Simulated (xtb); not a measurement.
Input for xtb:
```
$ xtb mol.xyz --gfn 0 --chrg -1 --json

# file mol.xyz
13

C      0.00366132    -0.00257993     0.50987381
C      0.00604899     1.42125247    -0.05700883
H     -0.00171725     1.48743097    -1.17683124
H     -0.87186003     1.98005613     0.29102195
H      0.89392380     1.97203055     0.27830152
C      1.22682796    -0.71573222    -0.07658806
H      1.27104904    -0.74055799    -1.19724426
H      2.15487708    -0.23527963     0.25807796
H      1.26497933    -1.76050060     0.25675066
C     -1.23425894    -0.70454644    -0.05885878
H     -1.29484415    -0.72889586    -1.17875997
H     -1.27709886    -1.74894672     0.27506338
H     -2.15298495    -0.21570016     0.28911112
```

Give the partial charges in atom order at the level GFN0-xTB (xtb).

C1 -0.09, C2 -0.22, H3 -0.02, H4 -0.03, H5 -0.03, C6 -0.22, H7 -0.02, H8 -0.03, H9 -0.03, C10 -0.22, H11 -0.02, H12 -0.03, H13 -0.03

What is the computed total energy (GFN0-xTB)?

-14.8552 Eh
